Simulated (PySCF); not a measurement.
PySCF was given this input:
```python
from pyscf import gto, scf

mol = gto.M(
    atom='''
As   -0.914083    0.117576   -1.174412
As    0.564481    1.369643    0.184531
As    0.919529   -1.125340   -0.341599
As   -0.569928   -0.361880    1.331480
''',
    basis='cc-pvdz',
    charge=1,
    spin=1,
    verbose=4,
)

mf = scf.UHF(mol)
mf.kernel()
mf.analyze()
```

Q: What does this run give for the number of basis functions, <S^2>, total energy, HOMO energy?

A: 
The number of basis functions is 108 and the <S^2> comes out as 0.800. The total energy comes out as -8936.4763 Eh and the HOMO energy is -14.45 eV.

These values belong to the state on which the SCF converged, which isn't shown to be the lowest.
